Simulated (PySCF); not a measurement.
## Structure from NMR data

The spectra below were simulated for a compound C$_{5}$H$_{9}$Cl$_{3}$Si.

1H NMR (500 MHz, computed): δ 6.17 (t, 1H), 4.27 (s, 3H), 3.06 (d, 2H), 2.22 (s, 3H).

13C{1H} NMR (computed): δ 149.5 (C), 141.6 (C), 85.8 (CH), 53.0 (CH2), 20.8 (CH3).

- geometry from GFN2-xTB
- shieldings: GIAO PBE0/pcSseg-1
- code: PySCF 2.14
- non-relativistic, one computed conformer, one averaged value for each set of equivalent atoms, no solvent model

Shifts are taken against calculated references (same method and geometry level): 1H (σref 31.72) and 13C (σref 186.93) vs TMS.

Question: Deduce the structure.

Answer: 
- The formula gives 1 degree of unsaturation (no ring in the answer).
- 5 carbon signals for 5 carbons: no two carbons are equivalent.
- Carbon types of the structure: 2 × C, 1 × CH, 1 × CH2, 1 × CH3, leaving 3 H on heteroatoms.
- δC 149.5, 141.6: fully substituted alkene carbon; the olefinic region.
- δC 85.8: sp3 CH bonded to 2 Cl; 2 electronegative neighbours deshield it.
- δC 53.0: allylic sp3 CH2; a saturated carbon with 2 carbon neighbours and no heteroatom attached.
- δC 20.8: allylic methyl carbon; aliphatic region, no heteroatom directly attached.
- δH 6.17: hydrogen on an sp3 CH bonded to 2 Cl; its carbon carries Cl, which withdraws density.
- δH 3.06: hydrogen on an allylic sp3 CH2; allylic position.
- δH 2.22: hydrogen on an allylic methyl carbon; allylic position.

Structure: `C/C([SiH3])=C(/Cl)CC(Cl)Cl`.

This is the structure that produced the data.

Carbons that carry Cl, above all several Cl atoms, come out too deshielded, partly because spin–orbit coupling is missing. Shifts are as computed. Against solution values, carbons near 30 ppm lie about +3 ppm off and those near 130 ppm about +5 ppm; carbons on Cl a further +6 ppm. Of 1211 compounds with measured shifts, 218 miss one by over three times the rms of a fit or turn the order of signals round; such compounds aren't used in these exercises. No couplings were computed; multiplicities are counted from neighbouring protons, with m where these are inequivalent, close in shift, in a saturated or five-membered ring or joined by F or P, and br s for small geminal =CH2 splittings.

Time and hardware: the PBE0/pcSseg-1 NMR shielding run behind this (18 atoms in its input) took 94 s on one thread of Arm Neoverse N1, with a peak memory of 1.1 GiB. The host was shared, so the time is rough.
